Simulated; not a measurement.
One start relaxed at several levels (unnamed code in def2-TZVP; correlated levels with the program's default frozen cores; the program runs unrestricted): [BO]+, multiplicity 3.

```xyz
2

B      0.0491    -0.0485    -0.5609
O     -0.0491     0.0485     0.5609
```
Charge +1, spin multiplicity 3.

MP2 started from a stationary point reached with r2SCANh/def2-TZVP; CCSD(T) started from a stationary point reached with r2SCANh/def2-TZVP. Bonds are judged by distance (1.2 times the sum of covalent radii, 1.32 for bridging hydrogen, 1.5 where pieces are held stiffly; atoms across a flat four-ring of two O, N, S or halogen bridges, and doubly bridged s-block atoms, are not joined).

The multiplicity alone is fixed; the levels may sit in different spatial states.

| level | first stationary point | lowering from it (kcal/mol) | final structure | point group | B–O bonds (Å) | lowest mode (cm⁻¹) | rough cost (core-s, shared machine) |
|---|---|---|---|---|---|---|---|
| r2SCANh | minimum | 0.0 | same bonds | C∞v | 1.305 | 1498 | 10 |
| CAM-B3LYP | minimum | 0.0 | same bonds | C∞v | 1.301 | 1511 | 10 |
| MP2 | minimum | 0.0 | same bonds | C∞v | 1.307 | 1518 | 10 (from a pre-relaxed start) |
| CCSD(T) | minimum | 0.0 | same bonds | C∞v | (withheld) | (withheld) | 100 (from a pre-relaxed start) |

Q: Estimate the withheld CCSD(T) entries.

A: 
- CCSD(T), B–O bonds (Å): 1.314
- CCSD(T), lowest mode (cm⁻¹): 1463

r2SCANh: At this level the state lies 0.42 kcal/mol above the end found at multiplicity 1, a state with doubts of its own.
r2SCANh, CAM-B3LYP: At the end point <S²> = 2.00.
CAM-B3LYP: At this level the state lies 5.13 kcal/mol above the end found at multiplicity 1.
MP2: At this level the state lies 21.1 kcal/mol above the end found at multiplicity 1.
MP2: At the end point <S²> of the reference = 2.00.
CCSD(T): At this level the state lies 12.1 kcal/mol above the end found at multiplicity 1.
CCSD(T): At the end point <S²> of the reference = 2.01.
